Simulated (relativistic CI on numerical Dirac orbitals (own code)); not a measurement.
## Electric-dipole lines of Mt⁸⁷⁺

Method of calculation: Dirac-Coulomb-Breit CI, orbitals from a KLI potential per configuration, model QED (radiative potential, 1s self-energy scaled to tabulated hydrogen-like ionisation energies), unscaled Slater integrals (own radial code, finite nucleus).

Configurations in the expansion (outside the closed core [Ne]): 3s²3p⁶3d⁴, 3s²3p⁵3d⁵, 3s²3p⁴3d⁶, 3s3p⁶3d⁵, 3p⁶3d⁶, 3s3p⁵3d⁶, 3s²3p⁶3d³4s, 3s²3p⁶3d³4p, 3s²3p⁶3d³4d, 3s²3p⁵3d⁴4s, 3s²3p⁶3d³4f, 3s²3p⁶3d²4s², 3s²3p⁶3d²4s4p, 3s²3p⁶3d²4s4d, 3s²3p⁶3d³5s, 3s²3p⁶3d²4p². Levels of other configurations are missing.

```
λ vac (nm)                Lower                 Upper   A (s⁻¹)  log gf  S velocity/length
    1.1892   3s²3p⁶3d⁴ ³G4 [14]  3s²3p⁵3d⁵ ³G°3 [133]  5.79e+12   -0.07               0.87
    1.1912    3s²3p⁶3d⁴ ³H4 [8]  3s²3p⁵3d⁵ ³G°3 [123]  5.71e+12   -0.07               0.85
    1.1928    3s²3p⁶3d⁴ ⁵D3 [9]  3s²3p⁵3d⁵ ³F°2 [125]  3.51e+12   -0.43               0.88
    1.1948   3s²3p⁶3d⁴ ³F4 [17]  3s²3p⁵3d⁵ ³D°3 [140]  9.90e+12    0.17               0.83
    1.1953   3s²3p⁶3d⁴ ⁵D3 [25]  3s²3p⁵3d⁵ ³D°2 [179]  7.09e+12   -0.12               0.89
    1.1954   3s²3p⁶3d⁴ ⁵D4 [24]  3s²3p⁵3d⁵ ³G°3 [177]  7.86e+12    0.07               0.87
    1.1955   3s²3p⁶3d⁴ ¹I6 [11]  3s²3p⁵3d⁵ ¹H°5 [126]  8.79e+12    0.32               0.79
    1.1957    3s²3p⁶3d⁴ ⁵D2 [6]  3s²3p⁵3d⁵ ⁵P°1 [117]  9.48e+12   -0.21               0.90
    1.1970    3s²3p⁶3d⁴ ¹D2 [4]   3s²3p⁵3d⁵ ³D°1 [68]  9.79e+12   -0.20               0.86
    1.1984   3s²3p⁶3d⁴ ³H6 [26]  3s²3p⁵3d⁵ ³G°5 [180]  1.01e+13    0.38               0.81
    1.1991    3s²3p⁶3d⁴ ³F3 [5]   3s²3p⁵3d⁵ ³D°2 [69]  9.23e+12    0.00               0.84
    1.2007  3s²3p⁵3d⁵ ³F°4 [18]   3s²3p⁴3d⁶ ³F4 [141]  6.17e+12    0.08               0.94
    1.2007    3s²3p⁶3d⁴ ¹G4 [3]   3s²3p⁵3d⁵ ¹G°4 [64]  9.75e+12    0.28               0.95
    1.2007    3s²3p⁶3d⁴ ⁵D1 [2]   3s²3p⁵3d⁵ ³D°1 [60]  1.01e+13   -0.19               0.95
    1.2019    3s²3p⁶3d⁴ ⁵D3 [9]  3s²3p⁵3d⁵ ³F°2 [119]  4.79e+12   -0.28               0.88
    1.2026   3s²3p⁶3d⁴ ³H5 [10]  3s²3p⁵3d⁵ ³G°4 [121]  7.97e+12    0.19               0.83
    1.2037    3s²3p⁶3d⁴ ¹G4 [3]   3s²3p⁵3d⁵ ³F°3 [63]  7.42e+12    0.05               0.84
    1.2062    3s²3p⁶3d⁴ ³F3 [5]   3s²3p⁵3d⁵ ³F°3 [67]  7.57e+12    0.06               0.95
    1.2070   3s²3p⁶3d⁴ ³G5 [27]  3s²3p⁵3d⁵ ³F°4 [178]  7.07e+12    0.14               0.85
    1.2092    3s²3p⁶3d⁴ ³P0 [1]   3s²3p⁵3d⁵ ³D°1 [23]  8.94e+12   -0.23               0.95
    1.2098   3s²3p⁶3d⁴ ³G4 [14]  3s²3p⁵3d⁵ ¹F°3 [127]  3.24e+12   -0.30               0.84
    1.2117    3s²3p⁶3d⁴ ¹D2 [4]   3s²3p⁵3d⁵ ³D°2 [66]  8.18e+12   -0.05               0.98
    1.2126  3s²3p⁵3d⁵ ³D°3 [21]   3s²3p⁴3d⁶ ³D3 [146]  6.84e+12    0.02               0.96
    1.2143    3s²3p⁶3d⁴ ³H4 [8]  3s²3p⁵3d⁵ ³G°4 [114]  1.71e+12   -0.47               0.94
    1.2169   3s²3p⁶3d⁴ ¹G4 [33]  3s²3p⁵3d⁵ ³F°3 [198]  7.05e+12    0.04               0.86
    1.2198    3s²3p⁶3d⁴ ³H4 [8]  3s²3p⁵3d⁵ ³F°4 [109]  2.14e+12   -0.37               0.95
    1.2225    3s²3p⁶3d⁴ ³H4 [8]  3s²3p⁵3d⁵ ⁵F°3 [106]  2.62e+12   -0.39               0.86
    1.2234   3s²3p⁶3d⁴ ³H5 [10]  3s²3p⁵3d⁵ ³H°5 [110]  6.89e+12    0.23               0.95
    1.2244   3s²3p⁶3d⁴ ³F4 [17]  3s²3p⁵3d⁵ ³F°4 [135]  7.16e+12    0.16               0.95
    1.2251  3s²3p⁵3d⁵ ³H°6 [38]   3s²3p⁴3d⁶ ³H6 [199]  5.25e+12    0.19               0.94
    1.2256   3s²3p⁶3d⁴ ¹I6 [11]  3s²3p⁵3d⁵ ¹I°6 [113]  7.52e+12    0.34               0.95
    1.2289    3s²3p⁶3d⁴ ⁵D3 [9]  3s²3p⁵3d⁵ ⁵F°3 [106]  3.62e+12   -0.24               0.97
    1.2308    3s²3p⁶3d⁴ ³H4 [8]  3s²3p⁵3d⁵ ³H°4 [104]  2.56e+12   -0.28               0.90
    1.2326  3s²3p⁵3d⁵ ³D°3 [21]   3s²3p⁴3d⁶ ³F4 [141]  3.19e+12   -0.18               1.08
    1.2395    3s²3p⁶3d⁴ ¹G4 [3]   3s²3p⁵3d⁵ ³G°5 [56]  2.04e+12   -0.29               1.04
    1.2416   3s²3p⁶3d⁴ ³G4 [14]  3s²3p⁵3d⁵ ³G°4 [114]  2.91e+12   -0.22               0.92
    1.2427  3s²3p⁵3d⁵ ³D°1 [23]   3s²3p⁴3d⁶ ³D2 [149]  1.06e+13    0.09               0.97
    1.2471    3s²3p⁶3d⁴ ³F3 [5]   3s²3p⁵3d⁵ ³G°4 [58]  2.97e+12   -0.21               0.98
    1.2483   3s²3p⁶3d⁴ ⁵D4 [24]  3s²3p⁵3d⁵ ³G°4 [160]  4.19e+12   -0.06               0.90
    1.2500   3s²3p⁶3d⁴ ³G5 [27]  3s²3p⁵3d⁵ ³G°5 [166]  4.70e+12    0.08               0.90
    1.2541  3s²3p⁵3d⁵ ³F°4 [18]   3s²3p⁴3d⁶ ³G5 [131]  3.95e+12    0.01               1.05
    1.2548    3s²3p⁶3d⁴ ¹D2 [4]   3s²3p⁵3d⁵ ¹F°3 [55]  2.42e+12   -0.40               0.97
    1.2590   3s²3p⁶3d⁴ ³H6 [26]  3s²3p⁵3d⁵ ³H°6 [161]  4.62e+12    0.15               0.92
    1.2756    3s²3p⁶3d⁴ ¹G4 [3]   3s²3p⁵3d⁵ ³G°5 [51]  1.44e+12   -0.41               1.02
    1.2973   3s²3p⁶3d⁴ ¹I6 [11]   3s²3p⁵3d⁵ ³I°7 [86]  1.45e+12   -0.26               1.06
```

Terms are leading LS components. Brackets give the number of a level in order of energy, since labels repeat. The list gives strong lines, with weight on those to low levels, among the lowest 200 of 2424 levels, so that lines to higher ones, which can be the strongest, are missing. Levels whose partners in the same complex of configurations lie outside the list can be far off, and so can their lines. Rates are taken at the computed energies, electric ones in the length gauge. A velocity-to-length ratio far from 1 marks an uncertain rate.

At this charge energies of transitions that change n are usually good to better than 1 %, and those within a shell (Δn = 0) to a few per cent.

LS names give the leading component of a level, which can be under half, so a name can repeat, a term be missing and a line seem to break the LS rules.

Time and hardware: the calculation behind this took 3 s of wall time on one thread (processor not recorded).
